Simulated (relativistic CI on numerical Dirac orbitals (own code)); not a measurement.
**Level scheme of Mc XI**

Computed by Dirac-Coulomb-Breit CI, separate exchange-only KLI orbitals for each configuration, model QED, unscaled Slater integrals (own radial code, finite nucleus).

Configuration list (outside the closed core [Xe] 4f14 5d10 5f14): 6s2 6p6 6d5, 6s2 6p6 6d4 7s, 6s2 6p6 6d4 6f, 6s2 6p6 6d4 7p, 6s2 6p6 6d3 7s 7p, 6s2 6p5 6d6, 6s2 6p6 6d3 6f 7s, 6s2 6p6 6d4 8s, 6s 6p6 6d6, 6s2 6p6 6d3 7s2, 6s2 6p6 6d2 6f 7s2, 6s2 6p6 6d2 7s2 7p, 6s2 6p6 6d2 7s2 8s, 6p6 6d7, 6p5 6d8. Double excitations out of closed p, d and f shells are left out; levels of such configurations are missing from the list, as are those of other unlisted configurations, and high levels can miss mixing partners.

The lowest level is 6s2 6p6 6d5 4P_5/2, with 29 % of that term; Hund's rules for 6s2 6p6 6d5 give 6S with J = 5/2, of which the calculation keeps J, while another term leads.

| No. | Configuration | Term | J | E (eV) | % | Lifetime (s) |
| --- | --- | --- | --- | --- | --- | --- |
| 1 | 6s2 6p6 6d5 | 4P | 5/2 | 0.0000 | 29 |  |
| 2 | 6s2 6p6 6d5 | 6S | 5/2 | 4.2144 | 38 | 6.72e-04 |
| 3 | 6s2 6p6 6d5 | 4G | 7/2 | 6.0978 | 36 | 1.13e-03 |
| 4 | 6s2 6p6 6d5 | 4D | 3/2 | 6.1743 | 41 | 4.53e-04 |
| 5 | 6s2 6p6 6d5 | 4G | 11/2 | 6.5818 | 40 |  |
| 6 | 6s2 6p6 6d5 | 4G | 9/2 | 7.0976 | 37 | 9.09e-02 |
| 7 | 6s2 6p6 6d5 | 4D | 5/2 | 7.2821 | 35 | 4.28e-03 |
| 8 | 6s2 6p6 6d5 | 4P | 1/2 | 7.4103 | 48 | 3.50e-02 |
| 9 | 6s2 6p6 6d5 | 2F | 7/2 | 8.2167 | 38 | 1.33e-02 |
| 10 | 6s2 6p6 6d5 | 2D | 3/2 | 9.9170 | 56 | 2.20e-03 |
| 11 | 6s2 6p6 6d5 | 2D | 5/2 | 10.2045 | 31 | 2.48e-04 |
| 12 | 6s2 6p6 6d5 | 4D | 7/2 | 11.3423 | 51 | 4.96e-04 |
| 13 | 6s2 6p6 6d5 | 2I | 11/2 | 11.7458 | 52 | 7.04e-04 |
| 14 | 6s2 6p6 6d5 | 4G | 9/2 | 11.8935 | 54 | 7.26e-04 |
| 15 | 6s2 6p6 6d5 | 4D | 1/2 | 11.9713 | 74 | 4.06e-04 |
| 16 | 6s2 6p6 6d5 | 4P | 3/2 | 12.4238 | 50 | 2.33e-04 |
| 17 | 6s2 6p6 6d5 | 2F | 5/2 | 12.6134 | 43 | 4.61e-04 |
| 18 | 6s2 6p6 6d5 | 2I | 13/2 | 12.6961 | 100 | 3.22e-03 |
| 19 | 6s2 6p6 6d5 | 2H | 9/2 | 13.7605 | 52 | 3.20e-04 |
| 20 | 6s2 6p6 6d5 | 2G | 7/2 | 13.7875 | 56 | 1.27e-03 |
| 21 | 6s2 6p6 6d5 | 4F | 5/2 | 14.0271 | 63 | 3.42e-04 |
| 22 | 6s2 6p6 6d5 | 2D | 3/2 | 14.4296 | 87 | 7.78e-04 |
| 23 | 6s2 6p6 6d5 | 4P | 1/2 | 14.8575 | 36 | 3.34e-04 |
| 24 | 6s2 6p6 6d5 | 2G | 7/2 | 15.0288 | 43 | 5.71e-04 |
| 25 | 6d4(3P) 7s | 4P | 1/2 | 15.7729 | 44 | 1.50e-04 |
| 26 | 6s2 6p6 6d5 | 2G | 9/2 | 16.3703 | 73 | 8.49e-04 |
| 27 | 6s2 6p6 6d5 | 4P | 5/2 | 17.2237 | 34 | 1.44e-04 |
| 28 | 6s2 6p6 6d5 | 2P | 3/2 | 18.2170 | 59 | 4.95e-04 |
| 29 | 6s2 6p6 6d5 | 4F | 7/2 | 18.5940 | 30 | 2.00e-04 |
| 30 | 6s2 6p6 6d5 | 2D | 5/2 | 18.6174 | 62 | 2.88e-04 |

Energies count from the lowest computed level; lifetimes are radiative, by E1, M1, E2, M2, E3 decay to levels of this space only; some are left blank where a channel outside the calculation adds to the decay or the decay crosses a small, uncertain gap. Percentages are summed over parent terms; the parents shown are those of the largest component, closed shells are left out there.

The mean weight of the leading LS term, summed over parents, in these 30 levels is 50 %, and that of the leading jj configuration (from the same eigenvectors) 89 %, so jj coupling describes them better and the LS labels are nominal.

At this charge energies of transitions that change n are usually good to better than 1 %, and those within a shell (Δn = 0) to a few per cent. Terms inside the open d or f shell come out 10 to 20 % too wide with unscaled integrals. Levels and lines within the n = 5 or 6 shells can be off by up to 10 % or somewhat more, and those that change n by about 2 %, since core polarisation is missing.

LS names give the leading component of a level, which can be under half, so a name can repeat, a term be missing and a line seem to break the LS rules.

The calculation behind this needed 3.8 s (wall time) on one thread of Arm Neoverse N1. The host was shared, so the time is rough.
